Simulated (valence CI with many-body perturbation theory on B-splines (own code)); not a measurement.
Results of a calculation; reference values are marked as such.
**Hyperfine factors and g values of Lv¹¹¹⁺**

Level of theory: relativistic CI+MBPT: three valence electrons over a frozen Dirac-Fock core [He], a basis of 11 s, 11 p, 9 d, 7 f, 5 g, 2 h, 1 i functions for each j, with the one-electron correlation potential Σ1, the two-electron term Σ2, the three-electron term Σ3, Breit, model QED; selected CI, second order for the rest (own B-spline code, finite nucleus).

The last digits are not significant, and no measured levels were compared; by estimate large intervals hold to a few tenths of a per cent, small ones and those within an open d or f shell to about a per cent. The start configuration was taken from a lighter ion of the sequence.

A/g_I is the dipole constant over the nuclear g factor μ/I (μ in nuclear magnetons, uniformly magnetised nucleus), B/Q the quadrupole constant per barn. Both hold the static response of the core; the bare values leave it out. Large factors of s and p1/2 electrons are usually good to 5 to 10 %; those of open d and f shells near neutrality can be off by tens of per cent, and small factors of p3/2, d and f electrons come from cancelling terms and can be off by a factor of two or in sign, in half-filled shells by more. B is blank for J = 1/2, where it vanishes, and for nearly pure S terms. Energies count from the lowest level.

Levels are named by their leading jj configuration (3d3/2^4 stands for four electrons in 3d with j = 3/2), which in mixed levels can hold well under half, so a name can repeat and another be missing. Letters in brackets count levels of one name in rising energy.

```csv
Level,E (× 10³ cm⁻¹),g,A/g_I (MHz),A/g_I bare,B/Q (MHz/b),B/Q bare
(2s^2 2p1/2) J=1/2,0.00,0.508,1.55e+08,1.55e+08,,
(2s 2p1/2^2) J=1/2,3633.3,1.864,3.46e+08,3.43e+08,,
(2s^2 2p3/2) J=3/2,113160,1.239,3860000,3930000,8710000,8720000
(2s 2p1/2 2p3/2) J=3/2 [a],115080,1.554,6.90e+07,6.83e+07,6650000,6650000
(2s 2p1/2 2p3/2) J=5/2,115310,1.217,1.03e+08,1.02e+08,8260000,8270000
(2s 2p1/2 2p3/2) J=3/2 [b],116650,0.909,4700000,5190000,4070000,4080000
(2s 2p1/2 2p3/2) J=1/2,116720,1.274,-1.62e+08,-1.60e+08,,
(2p1/2^2 2p3/2) J=3/2,120290,1.242,3650000,3840000,8550000,8560000
(2s 2p3/2^2) J=5/2,228640,1.359,7.31e+07,7.25e+07,410000,410000
(2s 2p3/2^2) J=1/2,230410,1.843,3.50e+08,3.47e+08,,
(2s 2p3/2^2) J=3/2,230440,1.117,-6.55e+07,-6.47e+07,-333000,-333000
(2p1/2 2p3/2^2) J=3/2,232520,1.386,-2.69e+07,-2.66e+07,169000,169000
(2p1/2 2p3/2^2) J=5/2,232580,1.093,3.42e+07,3.43e+07,-13700,-13800
(2p1/2 2p3/2^2) J=1/2,233610,0.507,1.57e+08,1.56e+08,,
(2s^2 3s) J=1/2,279430,1.936,1.03e+08,1.03e+08,,
(2s^2 3p1/2) J=1/2,280440,0.632,4.89e+07,4.89e+07,,
(2s 2p1/2 3s) J=1/2 [a],281210,2.315,2.23e+08,2.20e+08,,
(2s 2p1/2 3s) J=3/2,281410,1.434,2.02e+08,2.01e+08,-279000,-280000
(2s 2p1/2 3p1/2) J=1/2 [a],281950,0.169,9750000,1.06e+07,,
(2s 2p1/2 3p1/2) J=3/2,282120,0.988,1.85e+08,1.84e+08,-262000,-263000
(2s 2p1/2 3s) J=1/2 [b],282200,0.521,1.80e+08,1.79e+08,,
(2s 2p1/2 3p1/2) J=1/2 [b],283300,1.810,3.55e+08,3.51e+08,,
(2p1/2^2 3s) J=1/2,285570,1.940,1.03e+08,1.02e+08,,
(2p1/2^2 3p1/2) J=1/2,286150,0.602,4.96e+07,4.95e+07,,
(2s^2 3p3/2) J=3/2,313910,1.292,1270000,1300000,3000000,3000000
(2s^2 3d3/2) J=3/2,314640,0.760,881000,886000,602000,604000
(2s 2p1/2 3p3/2) J=3/2 [a],315650,1.406,1.98e+07,1.96e+07,2910000,2920000
(2s 2p1/2 3p3/2) J=5/2,315870,1.248,1.02e+08,1.01e+08,2700000,2700000
(2s 2p1/2 3p3/2) J=3/2 [b],316010,1.144,4.97e+07,4.95e+07,875000,876000
(2s 2p1/2 3p3/2) J=1/2,316060,1.365,-1.67e+08,-1.65e+08,,
(2s 2p1/2 3d3/2) J=3/2 [a],316290,0.591,-1.96e+07,-1.93e+07,567000,569000
(2s 2p1/2 3d3/2) J=5/2,316510,0.929,1.02e+08,1.01e+08,328000,329000
(2s 2p1/2 3d3/2) J=3/2 [b],316670,1.040,8.81e+07,8.72e+07,338000,339000
(2s 2p1/2 3d3/2) J=1/2,316740,0.474,-1.68e+08,-1.66e+08,,
(2p1/2^2 3p3/2) J=3/2,319770,1.291,1230000,1280000,2950000,2950000
(2p1/2^2 3d3/2) J=3/2,320330,0.757,684000,683000,568000,570000
(2s^2 3d5/2) J=5/2,321190,1.162,249000,248000,540000,542000
(2s 2p1/2 3d5/2) J=5/2 [a],322830,1.285,2.02e+07,1.99e+07,530000,532000
(2s 2p1/2 3d5/2) J=7/2,323060,1.167,7.26e+07,7.20e+07,253000,255000
(2s 2p1/2 3d5/2) J=5/2 [b],323210,1.038,9230000,9320000,607000,609000
```

Run time: the calculation behind this took 1.8 min of wall time on one thread of Arm Neoverse V1. The host was shared with other jobs.
